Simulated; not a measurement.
Rn14+, 72 electrons, occupied as [Xe] 4f14 5d4. Calculated with a radial shooting solver on a logarithmic mesh with Libxc functionals: scalar-relativistic Kohn-Sham, r2SCAN, spin-polarised, spherical densities, finite nucleus; open shells are filled with parallel spins first (spin-orbit coupling, left out, can overturn this in heavy ions); meta-GGA in the generalised Kohn-Sham scheme; Fermi nuclear charge, rms radius 5.6915 fm.

X-ray form factor f0, the Fourier transform of the density (f0(0) = 72):

sin(theta)/lambda (1/angstrom)  f0 (electrons)
0.05                                    71.705
0.1                                     70.835
0.15                                    69.437
0.2                                     67.582
0.25                                    65.359
0.3                                     62.864
0.4                                     57.448
0.5                                     52.004
0.6                                     46.963
0.8                                     38.639
1                                       32.307
1.25                                    26.185
1.5                                     21.568
2                                       16.055

The run behind this took 0.23 s (wall time) on one thread (processor not recorded).
